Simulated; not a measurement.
Input file for Al(H)2(OH)(OMe2) (C2H9AlO2), SMILES O(C)C.[AlH2][OH] (of its parts, which are bonded in the computed structure), neutral, multiplicity 1, PBE0-D3(BJ)/def2-SVP.

Input:
```yaml
crystal:
  periodic: [false, false, false]
  atoms:
    - {symbol: Al, position_ang: [-0.68309424, 0.67820209, 0.77153201]}
    - {symbol: H, position_ang: [0.09068150, 0.53322933, 2.11431769]}
    - {symbol: H, position_ang: [-2.07766850, -0.00468365, 0.66332026]}
    - {symbol: O, position_ang: [-0.43241458, 2.05088527, -0.11178994]}
    - {symbol: H, position_ang: [-0.36096417, 2.89670292, -0.52949530]}
    - {symbol: C, position_ang: [1.06381659, -0.58124752, -1.39273536]}
    - {symbol: O, position_ang: [0.30363880, -0.64750881, -0.21034491]}
    - {symbol: C, position_ang: [0.24291643, -1.93005720, 0.36299158]}
    - {symbol: H, position_ang: [0.64026326, -1.23190533, -2.16443021]}
    - {symbol: H, position_ang: [1.02637289, 0.45355937, -1.72562770]}
    - {symbol: H, position_ang: [2.10267424, -0.87021610, -1.20407478]}
    - {symbol: H, position_ang: [1.24118489, -2.28097929, 0.64049238]}
    - {symbol: H, position_ang: [-0.22035069, -2.64345723, -0.32482444]}
    - {symbol: H, position_ang: [-0.37216013, -1.82806039, 1.25594759]}
basis:
  gaussian:
    orbitals: def2-SVP
hamiltonian:
  xc: pbe0
  dispersion: d3bj
relax: {f_tol: 0.002, max_steps: 200}
```

Output:

```
WARN dft: RAYON_NUM_THREADS=1 ignored (pool sized by the plan → 1); use --threads N
Functional definition: PBE0
integrals: 0.08 GiB planned
1275 factors; integrals over basis functions are off by at most 2.9e-4 eV
mean field: 0.53 GiB planned
mean field evaluation 1: about -12888.4197 eV, gradient 6.1e1 eV
mean field evaluation 2: about -12880.1537 eV, gradient 9.0e1 eV
mean field evaluation 4: about -12895.5255 eV, gradient 3.3e0 eV
mean field evaluation 8: about -12895.5810 eV, gradient 3.2e-2 eV
mean field -12895.58102653 eV, -473.9038617863 hartree, gradient 1.5e-5 eV, S^2 0.000000; 0 other end points of the search recorded, 0 dependent functions left out
the calculation of the forces begins
reference -12895.58105960 eV, -473.9038630015 hartree; 25, 25 occupied and 94, 94 virtual orbitals, 1275 factors
relax step   1: F+E_penalty+E_count = -12895.81254988 eV  Δ(F+E_penalty+E_count) = +0.000e0 eV  max|allowed force component| = 1.098e0 eV/Å  Δτ_max = 0.0000 Å  (25 SCF iters, accepted)
these checks for a lower state are left out or cut short: starts, cluster_reference, orbital_swaps, neighbouring_geometries, increment
integrals: 0.08 GiB planned
1275 factors; integrals over basis functions are off by at most 3.4e-4 eV
mean field: 0.53 GiB planned
mean field evaluation 16: about -12895.5978 eV, gradient 5.4e0 eV
mean field -12895.70648667 eV, -473.9084723615 hartree, gradient 1.4e-5 eV, S^2 0.000000; 0 other end points of the search recorded, 0 dependent functions left out
the calculation of the forces begins
reference -12895.70651976 eV, -473.9084735772 hartree; 25, 25 occupied and 94, 94 virtual orbitals, 1275 factors
relax step   2: F+E_penalty+E_count = -12895.93680549 eV  Δ(F+E_penalty+E_count) = -1.243e-1 eV  max|allowed force component| = 5.941e-1 eV/Å  Δτ_max = 0.1372 Å  (28 SCF iters, accepted)
these checks for a lower state are left out or cut short: starts, cluster_reference, orbital_swaps, neighbouring_geometries, increment
integrals: 0.08 GiB planned
1275 factors; integrals over basis functions are off by at most 3.8e-4 eV
mean field: 0.53 GiB planned
mean field -12895.74242181 eV, -473.9097929535 hartree, gradient 2.5e-5 eV, S^2 0.000000; 0 other end points of the search recorded, 0 dependent functions left out
the calculation of the forces begins
reference -12895.74245466 eV, -473.9097941604 hartree; 25, 25 occupied and 94, 94 virtual orbitals, 1275 factors
relax step   3: F+E_penalty+E_count = -12895.97184938 eV  Δ(F+E_penalty+E_count) = -3.504e-2 eV  max|allowed force component| = 2.012e-1 eV/Å  Δτ_max = 0.1897 Å  (27 SCF iters, accepted)
these checks for a lower state are left out or cut short: starts, cluster_reference, orbital_swaps, neighbouring_geometries, increment
integrals: 0.08 GiB planned
1275 factors; integrals over basis functions are off by at most 3.8e-4 eV
mean field: 0.53 GiB planned
mean field evaluation 32: about -12895.7514 eV, gradient 1.4e-1 eV
mean field -12895.75140454 eV, -473.9101230626 hartree, gradient 1.4e-5 eV, S^2 0.000000; 0 other end points of the search recorded, 0 dependent functions left out
the calculation of the forces begins
reference -12895.75143732 eV, -473.9101242672 hartree; 25, 25 occupied and 94, 94 virtual orbitals, 1275 factors
relax step   4: F+E_penalty+E_count = -12895.97960568 eV  Δ(F+E_penalty+E_count) = -7.756e-3 eV  max|allowed force component| = 2.925e-1 eV/Å  Δτ_max = 0.0952 Å  (28 SCF iters, accepted)
these checks for a lower state are left out or cut short: starts, cluster_reference, orbital_swaps, neighbouring_geometries, increment
integrals: 0.08 GiB planned
1275 factors; integrals over basis functions are off by at most 3.7e-4 eV
mean field: 0.53 GiB planned
mean field -12895.76017659 eV, -473.9104454294 hartree, gradient 1.3e-5 eV, S^2 0.000000; 0 other end points of the search recorded, 0 dependent functions left out
the calculation of the forces begins
reference -12895.76020935 eV, -473.9104466335 hartree; 25, 25 occupied and 94, 94 virtual orbitals, 1275 factors
relax step   5: F+E_penalty+E_count = -12895.98871219 eV  Δ(F+E_penalty+E_count) = -9.107e-3 eV  max|allowed force component| = 1.925e-1 eV/Å  Δτ_max = 0.0190 Å  (29 SCF iters, accepted)
these checks for a lower state are left out or cut short: starts, cluster_reference, orbital_swaps, neighbouring_geometries, increment
integrals: 0.08 GiB planned
1275 factors; integrals over basis functions are off by at most 3.9e-4 eV
mean field: 0.53 GiB planned
[...]
mean field -12895.88753251 eV, -473.9151256732 hartree, gradient 1.1e-5 eV, S^2 0.000000; 0 other end points of the search recorded, 0 dependent functions left out
the calculation of the forces begins
reference -12895.88756548 eV, -473.9151268849 hartree; 25, 25 occupied and 94, 94 virtual orbitals, 1275 factors
relax step  25: F+E_penalty+E_count = -12896.11769159 eV  Δ(F+E_penalty+E_count) = -2.283e-4 eV  max|allowed force component| = 1.347e-2 eV/Å  Δτ_max = 0.0248 Å  (28 SCF iters, accepted)
these checks for a lower state are left out or cut short: starts, cluster_reference, orbital_swaps, neighbouring_geometries, increment
integrals: 0.08 GiB planned
1275 factors; integrals over basis functions are off by at most 4.3e-4 eV
mean field: 0.53 GiB planned
mean field -12895.88759966 eV, -473.9151281411 hartree, gradient 1.1e-5 eV, S^2 0.000000; 0 other end points of the search recorded, 0 dependent functions left out
the calculation of the forces begins
reference -12895.88763264 eV, -473.9151293529 hartree; 25, 25 occupied and 94, 94 virtual orbitals, 1275 factors
relax step  26: F+E_penalty+E_count = -12896.11782369 eV  Δ(F+E_penalty+E_count) = -1.321e-4 eV  max|allowed force component| = 1.539e-2 eV/Å  Δτ_max = 0.0358 Å  (28 SCF iters, accepted)
these checks for a lower state are left out or cut short: starts, cluster_reference, orbital_swaps, neighbouring_geometries, increment
integrals: 0.08 GiB planned
1275 factors; integrals over basis functions are off by at most 4.3e-4 eV
mean field: 0.53 GiB planned
mean field evaluation 192: about -12895.8558 eV, gradient 3.3e-1 eV
mean field -12895.88764647 eV, -473.9151298611 hartree, gradient 6.9e-6 eV, S^2 0.000000; 0 other end points of the search recorded, 0 dependent functions left out
the calculation of the forces begins
reference -12895.88767945 eV, -473.9151310731 hartree; 25, 25 occupied and 94, 94 virtual orbitals, 1275 factors
relax step  27: F+E_penalty+E_count = -12896.11788469 eV  Δ(F+E_penalty+E_count) = -6.100e-5 eV  max|allowed force component| = 9.563e-3 eV/Å  Δτ_max = 0.0095 Å  (23 SCF iters, accepted)
these checks for a lower state are left out or cut short: starts, cluster_reference, orbital_swaps, neighbouring_geometries, increment
integrals: 0.08 GiB planned
1275 factors; integrals over basis functions are off by at most 4.3e-4 eV
mean field: 0.53 GiB planned
mean field -12895.88770775 eV, -473.9151321131 hartree, gradient 1.1e-5 eV, S^2 0.000000; 0 other end points of the search recorded, 0 dependent functions left out
the calculation of the forces begins
reference -12895.88774074 eV, -473.9151333257 hartree; 25, 25 occupied and 94, 94 virtual orbitals, 1275 factors
relax step  28: F+E_penalty+E_count = -12896.11797715 eV  Δ(F+E_penalty+E_count) = -9.246e-5 eV  max|allowed force component| = 7.472e-3 eV/Å  Δτ_max = 0.0230 Å  (29 SCF iters, accepted)
these checks for a lower state are left out or cut short: starts, cluster_reference, orbital_swaps, neighbouring_geometries, increment
integrals: 0.08 GiB planned
1275 factors; integrals over basis functions are off by at most 4.3e-4 eV
mean field: 0.53 GiB planned
mean field -12895.88769281 eV, -473.9151315643 hartree, gradient 2.0e-5 eV, S^2 0.000000; 0 other end points of the search recorded, 0 dependent functions left out
the calculation of the forces begins
reference -12895.88772582 eV, -473.9151327771 hartree; 25, 25 occupied and 94, 94 virtual orbitals, 1275 factors
relax step  29: F+E_penalty+E_count = -12896.11799220 eV  Δ(F+E_penalty+E_count) = -1.505e-5 eV  max|allowed force component| = 5.602e-3 eV/Å  Δτ_max = 0.0113 Å  (22 SCF iters, accepted)
these checks for a lower state are left out or cut short: starts, cluster_reference, orbital_swaps, neighbouring_geometries, increment
integrals: 0.08 GiB planned
1275 factors; integrals over basis functions are off by at most 4.3e-4 eV
mean field: 0.53 GiB planned
mean field -12895.88771133 eV, -473.9151322449 hartree, gradient 7.7e-6 eV, S^2 0.000000; 0 other end points of the search recorded, 0 dependent functions left out
the calculation of the forces begins
reference -12895.88774434 eV, -473.9151334579 hartree; 25, 25 occupied and 94, 94 virtual orbitals, 1275 factors
relax step  30: F+E_penalty+E_count = -12896.11800039 eV  Δ(F+E_penalty+E_count) = -8.190e-6 eV  max|allowed force component| = 2.600e-3 eV/Å  Δτ_max = 0.0032 Å  (23 SCF iters, accepted)
these checks for a lower state are left out or cut short: starts, cluster_reference, orbital_swaps, neighbouring_geometries, increment
integrals: 0.08 GiB planned
1275 factors; integrals over basis functions are off by at most 4.3e-4 eV
mean field: 0.53 GiB planned
mean field -12895.88772919 eV, -473.9151329010 hartree, gradient 4.2e-5 eV, S^2 0.000000; 0 other end points of the search recorded, 0 dependent functions left out
the calculation of the forces begins
reference -12895.88776220 eV, -473.9151341141 hartree; 25, 25 occupied and 94, 94 virtual orbitals, 1275 factors
relax step  31: F+E_penalty+E_count = -12896.11800210 eV  Δ(F+E_penalty+E_count) = -1.713e-6 eV  max|allowed force component| = 2.347e-3 eV/Å  Δτ_max = 0.0017 Å  (19 SCF iters, accepted)
these checks for a lower state are left out or cut short: starts, cluster_reference, orbital_swaps, neighbouring_geometries, increment
integrals: 0.08 GiB planned
1275 factors; integrals over basis functions are off by at most 4.3e-4 eV
mean field: 0.53 GiB planned
mean field evaluation 224: about -12895.8877 eV, gradient 2.5e-5 eV
mean field -12895.88773438 eV, -473.9151330919 hartree, gradient 2.5e-5 eV, S^2 0.000000; 0 other end points of the search recorded, 0 dependent functions left out
the calculation of the forces begins
reference -12895.88776739 eV, -473.9151343050 hartree; 25, 25 occupied and 94, 94 virtual orbitals, 1275 factors
relax step  32: F+E_penalty+E_count = -12896.11800294 eV  Δ(F+E_penalty+E_count) = -8.337e-7 eV  max|allowed force component| = 1.607e-3 eV/Å  Δτ_max = 0.0007 Å  (17 SCF iters, accepted)
integrals: 0.08 GiB planned
1275 factors; integrals over basis functions are off by at most 4.3e-4 eV
mean field: 0.53 GiB planned
mean field -12895.88773438 eV, -473.9151330919 hartree, gradient 2.5e-5 eV, S^2 0.000000; 1 other end points of the search recorded, 0 dependent functions left out
the calculation of the forces begins
reference -12895.88776739 eV, -473.9151343050 hartree; 25, 25 occupied and 94, 94 virtual orbitals, 1275 factors
Total energy: -12896.11803595 eV, -473.9235965183 hartree
Atom 0 at    -0.703920     0.734231     0.748221 Å, force    -0.000157     0.000123     0.000432 eV/Å
Atom 1 at    -0.258748     0.505776     2.265899 Å, force    -0.000158    -0.000149    -0.000145 eV/Å
Atom 2 at    -2.187838     0.310323     0.301578 Å, force     0.000199     0.000073     0.000165 eV/Å
Atom 3 at     0.015689     2.058726    -0.122020 Å, force    -0.000348    -0.000246    -0.000212 eV/Å
Atom 4 at    -0.514554     2.676061    -0.627722 Å, force     0.000267     0.000495    -0.000182 eV/Å
Atom 5 at     0.982517    -0.526454    -1.367721 Å, force     0.000583    -0.000475    -0.001607 eV/Å
Atom 6 at     0.418310    -0.686374    -0.074663 Å, force    -0.000391    -0.000503     0.001048 eV/Å
Atom 7 at     0.370852    -2.012464     0.413830 Å, force     0.000333    -0.000296    -0.000183 eV/Å
Atom 8 at     0.381052    -1.066896    -2.117172 Å, force     0.000279     0.000205     0.000453 eV/Å
Atom 9 at     0.971072     0.553220    -1.562306 Å, force    -0.000091    -0.000177     0.000385 eV/Å
Atom 10 at     2.015528    -0.908085    -1.368472 Å, force    -0.000442     0.000242     0.000102 eV/Å
Atom 11 at     1.384543    -2.443011     0.426870 Å, force    -0.000731     0.000294     0.000048 eV/Å
Atom 12 at    -0.291965    -2.633289    -0.210883 Å, force     0.000405     0.000374     0.000462 eV/Å
Atom 13 at    -0.017642    -1.967300     1.439839 Å, force     0.000251     0.000040    -0.000766 eV/Å
Dipole moment:     0.314231    -0.662894    -0.574108 e Å
```

The calculation finished and met its thresholds.
